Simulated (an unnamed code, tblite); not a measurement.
Forces on SiHMe2(NHiPr) (C5H15NSi) at its PBE-D4/def2-SVP geometry. Total charge 0; singlet.

The xTB rows come from tblite. Another isomer (singlet) lies 0.48 eV lower at PBE0-D4/def2-TZVP; other spin states weren't run for this one.

GFN1-xTB (tblite), largest force 1.22 eV/Å:

```xyz
22
positions Å, forces eV/Å
C    -1.582   -2.249   -0.519   -0.120   -0.195   -0.187
C     0.254   -1.784    1.911    0.134   -0.169    0.265
C     0.814    1.247   -0.842    0.587    0.267   -0.700
C     1.351    1.964    0.409    0.030    0.081    0.576
C    -0.447    1.932   -1.384   -0.517    0.135    0.007
N     0.592   -0.189   -0.631   -0.344   -0.289    0.848
Si   -0.584   -0.953    0.429   -0.269    1.187   -0.089
H    -1.512    0.128    0.922    0.512   -0.609   -0.263
H    -0.916   -3.039   -0.925   -0.432    0.211    0.070
H    -2.111   -1.784   -1.375    0.092   -0.395    0.270
H    -2.334   -2.742    0.131    0.261    0.109   -0.451
H     0.797   -1.040    2.529   -0.149   -0.465   -0.094
H     0.991   -2.544    1.574   -0.242    0.280    0.322
H    -0.483   -2.301    2.560    0.471    0.177   -0.145
H     1.437   -0.738   -0.806   -0.206    0.454   -0.159
H     1.593    1.331   -1.634   -0.192   -0.016    0.243
H     0.598    1.938    1.225    0.375   -0.009   -0.439
H     1.592    3.029    0.205   -0.167   -0.621   -0.022
H     2.271    1.469    0.782   -0.485    0.212   -0.257
H    -1.268    1.900   -0.639    0.434    0.003   -0.374
H    -0.251    2.998   -1.619   -0.007   -0.581    0.110
H    -0.800    1.426   -2.304    0.233    0.233    0.468
```

GFN2-xTB (tblite), largest force 1.13 eV/Å:

```
C -0.316 -0.523 -0.480
C 0.354 -0.374 0.597
C 0.257 -0.124 -0.267
C 0.014 0.182 0.555
C -0.538 0.164 0.027
N -0.086 -0.093 0.237
Si 0.120 1.099 -0.222
H 0.322 -0.421 -0.138
H -0.519 0.466 0.227
H 0.285 -0.407 0.544
H 0.511 0.339 -0.501
H -0.330 -0.560 -0.325
H -0.455 0.482 0.298
H 0.561 0.361 -0.399
H -0.453 0.394 0.122
H -0.277 -0.054 0.304
H 0.446 -0.040 -0.561
H -0.170 -0.712 0.005
H -0.551 0.259 -0.265
H 0.573 -0.038 -0.460
H -0.008 -0.678 0.123
H 0.258 0.278 0.579
```

PBE-D4/def2-TZVP (unnamed code), largest force 0.34 eV/Å:

```
C -0.072 -0.089 -0.081
C 0.066 -0.060 0.117
C 0.206 0.158 -0.177
C 0.051 0.080 0.213
C -0.213 0.061 -0.040
N -0.090 -0.290 0.152
Si 0.169 0.054 -0.122
H 0.091 -0.097 -0.048
H -0.168 0.207 0.108
H 0.134 -0.122 0.225
H 0.196 0.134 -0.163
H -0.145 -0.193 -0.163
H -0.190 0.196 0.082
H 0.184 0.137 -0.169
H -0.197 0.142 0.052
H -0.186 -0.033 0.194
H 0.184 0.002 -0.215
H -0.073 -0.270 0.027
H -0.238 0.123 -0.107
H 0.216 0.004 -0.185
H -0.027 -0.279 0.065
H 0.102 0.134 0.235
```

Wall-clock times with 22 atoms in the input: PBE-D4/def2-TZVP single point in the unnamed code, 2.8 s on 4 threads, on Intel Xeon 6975P-C. The hosts were shared, and the unnamed code was a development build.
